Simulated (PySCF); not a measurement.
hydrogen chloride (HCl), singlet, at a GFN2-xTB geometry, with bond 2-1 at 2.4 times its length.

The PySCF input:
```python
from pyscf import gto, scf, mcscf
import numpy

mol = gto.M(
    atom='''
Cl   -0.000000   -0.000000   -0.070946
H     0.000000    0.000000    2.993905
''',
    basis='6-31g*',
    charge=0,
    spin=0,
    verbose=3,
)

mf = scf.RHF(mol)
mf.kernel()
mc = mcscf.CASSCF(mf, 8, 8)
mc.fix_spin_(ss=0.0)
mc.kernel()
occ = numpy.linalg.eigvalsh(mc.fcisolver.make_rdm1(mc.ci, mc.ncas, mc.nelecas))[::-1]
ss = mc.fcisolver.spin_square(mc.ci, mc.ncas, mc.nelecas)[0]
print('natural occupations', occ.round(4), ' <S^2>', round(ss, 4))
```

Question: What does this run give for the SCF-reference dipole moment, SCF-reference Mulliken (on the basis functions themselves) charges in atom order, natural occupations of the active orbitals, SCF-reference HOMO-LUMO gap, number of basis functions?

Answer: 
| Item | Result |
|---|---|
| SCF-reference dipole moment | 3.81 D |
| SCF-reference Mulliken (on the basis functions themselves) charges in atom order | Cl1 -0.27, H2 0.27 |
| natural occupations of the active orbitals | 1.99, 1.99, 1.99, 1.24, 0.76, 0.01, 0.01, 0.01 |
| SCF-reference HOMO-LUMO gap | 6.24 eV |
| number of basis functions | 20 |
